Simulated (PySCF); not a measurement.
Geometries of 3 isomers of C3H2BrNO, from PBE0-D3(BJ)/def2-SVP geometry optimisation, gas phase (PySCF 2.14.0). One conformer each, no zero-point energy, no frequencies.

Task: Which isomer lies lowest at this level?
A.
```xyz
8
angstrom
Br     2.774    0.091    0.567
C      0.965   -0.119    0.271
C      0.040    0.686   -0.328
C     -1.145   -0.088   -0.210
N     -0.932   -1.227    0.396
O      0.400   -1.246    0.699
H      0.188    1.664   -0.774
H     -2.152    0.153   -0.550
```
B.
```xyz
8
angstrom
Br     0.238    2.710    0.186
C      0.115    0.861    0.088
C      1.172   -0.090    0.106
N      0.708   -1.308    0.020
O     -0.647   -1.194   -0.057
C     -1.004    0.088   -0.017
H      2.245    0.085    0.179
H     -2.066    0.312   -0.070
```
C.
```xyz
8
angstrom
Br     2.402   -1.212    0.023
C      0.715   -0.433    0.043
C      0.413    0.895    0.057
O     -0.938    0.987    0.067
C     -1.376   -0.281    0.059
N     -0.439   -1.170    0.045
H      0.991    1.813    0.061
H     -2.453   -0.437    0.066
```

Result: C. That is `Brc1cocn1`, 25.7 kcal/mol below the next.

```json
{"SMILES": "Brc1cocn1", "atoms numbered as above": "[Br:1][c:2]1[cH:3][o:4][cH:5][n:6]1", "E (Eh)": "-2818.56773", "relative (kcal/mol)": "0.0", "relative (kJ/mol)": "0.0", "dipole (D)": "2.07"}
{"SMILES": "Brc1ccno1", "atoms numbered as above": "[Br:1][c:2]1[cH:3][cH:4][n:5][o:6]1", "E (Eh)": "-2818.52678", "relative (kcal/mol)": "25.7", "relative (kJ/mol)": "107.5", "dipole (D)": "2.73"}
{"SMILES": "Brc1cnoc1", "atoms numbered as above": "[Br:1][c:2]1[cH:3][n:4][o:5][cH:6]1", "E (Eh)": "-2818.52625", "relative (kcal/mol)": "26.0", "relative (kJ/mol)": "108.9", "dipole (D)": "1.81"}
```

As drawn, the highest has an N–O linkage, which the lowest lacks.

Cost: 3 timed runs behind this (PBE0-D3(BJ)/def2-SVP geometry optimisation; inputs of 8 atoms) took 23 to 51 s of wall time each, on one thread of Arm Neoverse V1 (where recorded). Some hosts were shared with other jobs.
